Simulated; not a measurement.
Ca19+, configuration 1s0.5 2p0.5 (fractional occupations, a model configuration). Calculated with a radial shooting solver on a logarithmic mesh with Libxc functionals: Dirac Kohn-Sham, LDA (Slater exchange, Perdew-Wang correlation), spin-unpolarised, spherical densities, finite nucleus; open shells fill j = l - 1/2 first; Fermi nuclear charge, rms radius 3.4776 fm.

Spin-orbit splittings of the eigenvalues, e(l+1/2) - e(l-1/2), with zeta = 2 splitting/(2l+1) and mean radii in bohr:

shell,occ.,splitting (eV),zeta (eV),<r> j=l-1/2,<r> j=l+1/2
2p,0.5,7.016,4.677,0.2518,0.2536
3p,0,2.060,1.373,0.6352,0.6377
3d,0,0.6582,0.2633,0.5364,0.5374

The calculation behind this needed 0.04 s of wall time on one thread (processor not recorded).
